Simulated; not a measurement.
Results of a calculation; reference values are marked as such.
Task: All-electron atom: Bh4+ in [Rn] 5f14 6d2.75 6f0.25 (fractional occupations, a model configuration). Level of theory: Dirac Kohn-Sham, PBE, spin-unpolarised, spherical densities, finite nucleus; open shells fill j = l - 1/2 first; Fermi nuclear charge, rms radius 5.97 fm (estimated from 0.836 A^(1/3) + 0.57 fm) (a radial shooting solver on a logarithmic mesh with Libxc functionals). Some entries of the table are withheld. Estimate them.

| orbital | occ. | eigenvalue (eV) | <r> (bohr) | r(max) (bohr) |
|---|---|---|---|---|
| 1s1/2 | 2 | -169289.6 | 0.01070 | 0.005945 |
| 2s1/2 | 2 | -33675.64 | 0.04394 | 0.03779 |
| 2p1/2 | 2 | -32735.49 | 0.03454 | (1) |
| 2p3/2 | 4 | -24345.03 | 0.04705 | (2) |
| 3s1/2 | 2 | -8929.172 | 0.1157 | 0.1081 |
| 3p1/2 | 2 | -8477.052 | 0.1074 | 0.09875 |
| 3p3/2 | 4 | -6469.906 | 0.1297 | 0.1204 |
| 3d3/2 | 4 | -5760.918 | 0.1108 | 0.09142 |
| 3d5/2 | 6 | -5398.608 | 0.1171 | 0.09685 |
| 4s1/2 | 2 | -2507.221 | 0.2487 | 0.2393 |
| 4p1/2 | 2 | -2289.917 | 0.2446 | 0.2338 |
| 4p3/2 | 4 | -1728.870 | 0.2859 | 0.2739 |
| 4d3/2 | 4 | -1388.991 | 0.2780 | (3) |
| 4d5/2 | 6 | -1294.117 | 0.2894 | (4) |
| 4f5/2 | 6 | -846.8404 | 0.2696 | 0.2230 |
| 4f7/2 | 8 | -819.4932 | 0.2749 | 0.2275 |
| 5s1/2 | 2 | -646.0151 | 0.4974 | 0.4805 |
| 5p1/2 | 2 | -551.8045 | 0.5080 | 0.4868 |
| 5p3/2 | 4 | -397.6433 | 0.5919 | 0.5641 |
| 5d3/2 | 4 | -260.1595 | 0.6344 | 0.5883 |
| 5d5/2 | 6 | -237.8239 | 0.6612 | 0.6112 |
| 6s1/2 | 2 | -138.9455 | (5) | 0.9778 |
| 6p1/2 | 2 | -107.6745 | 1.139 | 1.039 |
| 5f5/2 | 6 | -80.2995 | 0.8179 | 0.6803 |
| 6p3/2 | 4 | -79.3171 | 1.371 | 1.239 |
| 5f7/2 | 8 | -76.1945 | 0.8391 | 0.6943 |
| 6d3/2 | 2.75 | -44.1124 | 1.769 | 1.523 |
| 6d5/2 | 0 | -41.7160 | 1.856 | 1.600 |
| 6f5/2 | 0.25 | -18.1371 | 3.441 | 3.004 |
| 6f7/2 | 0 | -17.9952 | 3.483 | 3.050 |

Result: 
(1) 2p1/2 r(max) (bohr): 0.02538
(2) 2p3/2 r(max) (bohr): 0.03652
(3) 4d3/2 r(max) (bohr): 0.2601
(4) 4d5/2 r(max) (bohr): 0.2707
(5) 6s1/2 <r> (bohr): 1.052

Time and hardware: the calculation behind this took 0.24 s of wall time on one thread (processor not recorded).
